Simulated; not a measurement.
Consider the formal exchange of groups at the Si–Br bond: `BrC[SiH2]Br` + BH₃ → `B[SiH2]CBr` + HBr.

Computed with an electronic-structure code on PBE0-D4/def2-TZVP structures; ΔE is electronic, products minus reactants. CCSD(T)/CBS is the MP2 limit (def2-TZVPP, def2-QZVPP) plus CCSD(T) − MP2 in def2-TZVPP, frozen cores. This one scheme is used for every species. Functionals use def2-TZVPP. B3LYP here is the variant with VWN-RPA as its local correlation; programs differ in this. For Br outer-core shells are correlated without core-valence functions, which leaves a few kJ/mol of doubt a bond. Scalar relativity is left out up to krypton. Each species was taken in one conformer, which may not be the lowest.

```json
{"level": "PBE-D4", "ΔE (eV)": "1.08"}
{"level": "PBE0-D4", "ΔE (eV)": "1.16"}
{"level": "B3LYP-D4", "ΔE (eV)": "1.20"}
{"level": "ωB97X-V", "ΔE (eV)": "1.20"}
{"level": "B2PLYP", "ΔE (eV)": "1.24"}
{"level": "HF/def2-TZVPP", "ΔE (eV)": "1.36"}
{"level": "HF/def2-QZVPP", "ΔE (eV)": "1.36"}
{"level": "MP2/CBS(def2)", "ΔE (eV)": "1.39"}
```

What does CCSD(T)/CBS give? (Estimate.)

Computed: +1.25 eV. The listed levels differ from it by -0.17, -0.09, -0.05, -0.05, -0.01, 0.11, 0.11, 0.14 eV.

Largest T1 diagnostic among the species: 0.010.

From PBE to PBE0 (25 % exact exchange), in def2-TZVPP and without D4, ΔE moves by +0.07 eV.

CCSD(T)/CBS has its own doubt, a few kJ/mol and more with outer-core shells, so smaller differences from it don't rank the levels.

Wall-clock times of runs on species here (2 to 10 atoms): PBE-D4/def2-TZVPP single point (4 runs), 0.55 to 2.6 s each; CCSD(T)/def2-TZVPP single point (4 runs), 0.85 s to 3.4 min each. They ran on 2 to 4 threads of various AMD EPYC and Arm Neoverse processors (where recorded). Some hosts were shared with other jobs. The program was a development build.
